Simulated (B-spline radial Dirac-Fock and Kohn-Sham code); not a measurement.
**Electron-impact ionisation of Am**

System: the Am atom, [Rn] 5f7 7s2.

These are calculated numbers from a radial finite-basis atomic code; the model is the relativistic binary-encounter-Bethe (RBEB) model with Dirac-Fock orbital kinetic energies; direct ionisation only. For shells bound by less than 100 eV the term U + B of the denominator is divided by n when n is 3 or more, and by 2 for n = 1, 2 in singly charged ions. Excitation-autoionisation and multiple ionisation are left out; it is a semi-empirical estimate, least reliable for totals near the maximum.

Orbital inputs (open shells are filled statistically over j, and the NIST value is set on the highest orbital of the configuration average):

```
subshell  N    B (eV)             source of B    U (eV)
      1s  2  124982.0          tabulated edge  192808.0
      2s  2   23808.0          tabulated edge   48555.1
   2p1/2  2   22952.0          tabulated edge   48408.1
   2p3/2  4   18510.0          tabulated edge   29575.3
      3s  2    6133.0          tabulated edge   15520.8
   3p1/2  2    5739.0          tabulated edge   15321.4
   3p3/2  4    4698.0          tabulated edge   10564.1
   3d3/2  4    4096.0          tabulated edge   10332.3
   3d5/2  6    3890.0          tabulated edge    9478.9
      4s  2    1620.0          tabulated edge    5336.6
   4p1/2  2    1438.0          tabulated edge    5159.5
   4p3/2  4    1165.0          tabulated edge    3745.0
   4d3/2  4     880.0          tabulated edge    3473.9
   4d5/2  6     829.0          tabulated edge    3213.2
   4f5/2  6     461.0          tabulated edge    2818.2
   4f7/2  8     446.0          tabulated edge    2729.6
      5s  2     365.0          tabulated edge    1641.8
   5p1/2  2     298.0          tabulated edge    1510.1
   5p3/2  4     219.0          tabulated edge    1106.8
   5d3/2  4     134.0           Dirac-Fock −ε     882.6
   5d5/2  6     123.4           Dirac-Fock −ε     810.6
   5f5/2  3      9.13           Dirac-Fock −ε     383.1
   5f7/2  4      7.96           Dirac-Fock −ε     359.7
      6s  2     61.33           Dirac-Fock −ε     375.9
   6p1/2  2     37.76           Dirac-Fock −ε     302.8
   6p3/2  4     26.05           Dirac-Fock −ε     196.4
      7s  2      5.97  NIST ionisation energy     31.23
```

Inner-shell cross sections in barn (the model is not trusted for the total of d- and f-block atoms):

| T (eV) | K | L1 | L2 | L3 | M4 | M5 |
| --- | --- | --- | --- | --- | --- | --- |
| 5000 | – | – | – | – | 404 | 881 |
| 10000 | – | – | – | – | 1830 | 3220 |
| 15000 | – | – | – | – | 2290 | 3900 |
| 20000 | – | – | – | 8.32 | 2410 | 4060 |
| 30000 | – | 7.54 | 9.44 | 61.2 | 2370 | 3930 |
| 50000 | – | 25.5 | 28.3 | 114 | 2090 | 3430 |
| 100000 | – | 39.7 | 42.6 | 142 | 1610 | 2620 |
| 200000 | 0.662 | 43.7 | 46.4 | 141 | 1240 | 1990 |
| 300000 | 1.41 | 44.4 | 46.9 | 138 | 1090 | 1750 |
| 1e+06 | 3.72 | 49.7 | 52.2 | 145 | 957 | 1530 |
